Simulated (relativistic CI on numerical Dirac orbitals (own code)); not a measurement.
Sensitivity of the levels of Mc²²⁺ to α and to the nuclear radius

Computed by Dirac-Coulomb-Breit CI, orbitals from a KLI potential per configuration, derivatives by finite differences, unscaled Slater integrals, QED left out (own radial code, finite nucleus).

CI space (outside the closed core [Rn]): 5f⁷.

With x = (α/α₀)² − 1 an excitation energy changes as ω = ω₀ + qx; K = 2q/ω₀ is the relative enhancement. Terms are leading LS components, so labels can repeat. The field-shift factor is F = δν/δ⟨r²⟩ for the transition from the lowest level.

Lowest level 5f⁷ ⁴D°7/2.

| Level | ω₀ (cm⁻¹) | q (cm⁻¹) | F (GHz/fm²) |
| --- | --- | --- | --- |
| 5f⁷ ⁸S°7/2 | 45800.0 | 54490 | 40.6 |
| 5f⁷ ⁴D°5/2 | 71445.5 | 52850 | 45.5 |
| 5f⁷ ⁴H°9/2 | 72745.8 | 49870 | 44.2 |
| 5f⁷ ⁴K°17/2 | 81644.1 | 50220 | 46.5 |
| 5f⁷ ⁴H°7/2 | 84953.6 | 62800 | 54.1 |
| 5f⁷ ⁴H°11/2 | 87999.5 | 53340 | 49.6 |
| 5f⁷ ⁶P°3/2 | 90222.2 | 63780 | 55.8 |
| 5f⁷ ⁴H°13/2 | 91896.1 | 52500 | 50.1 |
| 5f⁷ ⁴G°9/2 | 96092.1 | 53420 | 51.5 |
| 5f⁷ ⁴K°15/2 | 100679.1 | 58320 | 55.2 |
| 5f⁷ ⁴D°5/2 | 108629.6 | 61190 | 58.6 |
| 5f⁷ ⁴H°11/2 | 109068.3 | 55080 | 55.3 |
| 5f⁷ ⁸S°7/2 | 111519.8 | 95250 | 78.1 |
| 5f⁷ ⁴H°13/2 | 116800.8 | 53890 | 56.4 |
| 5f⁷ ⁴G°7/2 | 120887.4 | 60900 | 61.2 |
| 5f⁷ ⁴D°3/2 | 121051.2 | 64570 | 63.3 |
| 5f⁷ ⁶D°9/2 | 129735.3 | 102400 | 86.2 |
| 5f⁷ ⁴D°1/2 | 130289.9 | 63290 | 64.7 |
| 5f⁷ ²G°9/2 | 134375.2 | 65100 | 66.6 |
| 5f⁷ ⁶I°17/2 | 137554.3 | 110400 | 92.5 |
| 5f⁷ ⁶P°5/2 | 137728.1 | 108900 | 91.7 |
| 5f⁷ ⁶I°11/2 | 139827.5 | 110400 | 93 |
| 5f⁷ ⁶D°7/2 | 141703.5 | 114800 | 95.8 |

At this charge energies of transitions that change n are usually good to better than 1 %, and those within a shell (Δn = 0) to a few per cent. Terms inside the open d or f shell come out 10 to 20 % too wide with unscaled integrals.

(1) Which transition from the lowest level has the largest |K|?

## Answers

(1) 5f⁷ ⁸S°7/2 at 45800.0 cm⁻¹, K = 2.38.
